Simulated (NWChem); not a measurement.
CH7BO; SMILES of its parts BC.O

```xyz
10

B      0.7313     0.1552     0.0116
H      1.4083    -0.0249    -0.9707
H      1.3034    -0.0359     1.0635
C     -0.3237     1.3500    -0.0283
H     -1.0246     1.3630     0.8210
H     -0.9163     1.3811    -0.9521
H      0.2267     2.3006     0.0244
O     -0.2783    -1.3105    -0.0764
H     -0.8240    -1.3185     0.7295
H      0.3387    -2.0578     0.0078
```
Atoms are numbered in this order, from 1.

Results from NWChem. Medium grid unless said otherwise, to which SCAN and Minnesota functionals are sensitive. Coordinates come from a B3LYP/6-31G* (spherical d) optimisation.

Problem. Order these by “orbital gap (eV)”, lowest first: BHandHLYP/def2-SVP; B3LYP/def2-SVP; N12/def2-SVP; MN15-L/def2-SVP; MN15/def2-SVP.

Solution. N12/def2-SVP (5.54), MN15-L/def2-SVP (6.78), B3LYP/def2-SVP (7.45), MN15/def2-SVP (9.68), BHandHLYP/def2-SVP (10.24)
